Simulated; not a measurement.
Values are calculated unless marked as measured or tabulated.
Ts, 117 electrons, occupied as [Rn] 5f14 6d10 7s2 7p5 (a chosen configuration; the ground configuration is not known).

Code: a radial shooting solver on a logarithmic mesh with Libxc functionals. Model: scalar-relativistic Kohn-Sham, BP86, spin-polarised, spherical densities, point nucleus; open shells are filled with parallel spins first (spin-orbit coupling, left out, can overturn this in heavy ions).

Energy parts (hartree):
total: -53189.4204
kinetic: 76213.9874
electron-nucleus: -147135.3808
Hartree: 18484.4158
exchange-correlation: -752.4428

Orbitals (lengths in bohr, moments of r in powers of bohr; <r^-3> diverges for s and p1/2; r(90%) holds 90 % of the orbital's charge):
orbital  occ.  eigenvalue (hartree)       <r>  <r^-3>  r(90%)
1s up       1             -8095.240  0.008819       -  0.0171
1s down     1             -8095.239  0.008819       -  0.0171
2s up       1             -1689.416   0.03726       -  0.0594
2s down     1             -1689.415   0.03726       -  0.0594
2p up       3             -1205.707   0.03921  145200  0.0647
2p down     3             -1205.707   0.03921  145200  0.0647
3s up       1             -457.5559   0.09828       -   0.146
3s down     1             -457.5557   0.09828       -   0.146
3p up       3             -329.7664    0.1105   39010   0.166
3p down     3             -329.7661    0.1105   39010   0.166
3d up       5             -263.0613    0.1026    3162   0.159
3d down     5             -263.0611    0.1026    3162   0.159
4s up       1             -134.1040    0.2099       -   0.300
4s down     1             -134.1036    0.2099       -   0.300
4p up       3             -93.03144    0.2416   11550   0.348
4p down     3             -93.03113    0.2416   11550   0.348
4d up       5             -67.71378    0.2500   888.2   0.367
4d down     5             -67.71345    0.2500   888.2   0.367
4f up       7             -45.11657    0.2362   208.4   0.358
4f down     7             -45.11626    0.2362   208.4   0.358
5s up       1             -36.77304    0.4111       -   0.577
5s down     1             -36.77245    0.4111       -   0.577
5p up       3             -22.99667    0.4854    3417   0.686
5p down     3             -22.99614    0.4854    3417   0.686
5d up       5             -13.60726    0.5441   236.0   0.781
5d down     5             -13.60661    0.5441   236.0   0.781
5f up       7              -5.14226    0.6254   43.04   0.931
5f down     7              -5.14138    0.6254   43.04   0.931
6s up       1              -7.72737    0.8147       -    1.14
6s down     1              -7.72590    0.8148       -    1.14
6p up       3              -3.78539     1.025   774.0    1.45
6p down     3              -3.78405     1.025   774.1    1.45
6d up       5              -1.14671     1.352   37.11    1.97
6d down     5              -1.14263     1.349   37.29    1.97
7s up       1              -0.93843     1.853       -    2.65
7s down     1              -0.92620     1.846       -    2.64
7p up       3              -0.23922     2.847   78.78    4.22
7p down     2              -0.22057     2.865   78.58    4.27

The highest occupied level is 7p down at -6.002 eV. The density falls to 0.001 e/bohr^3 at r = 4.86 bohr. Summed over all electrons, <r^2> = 97.36 bohr^2, which gives a Langevin (diamagnetic) susceptibility term of -77.1 x 10^-6 cm^3/mol.

The run behind this took 0.43 s of wall time on one thread (processor not recorded).
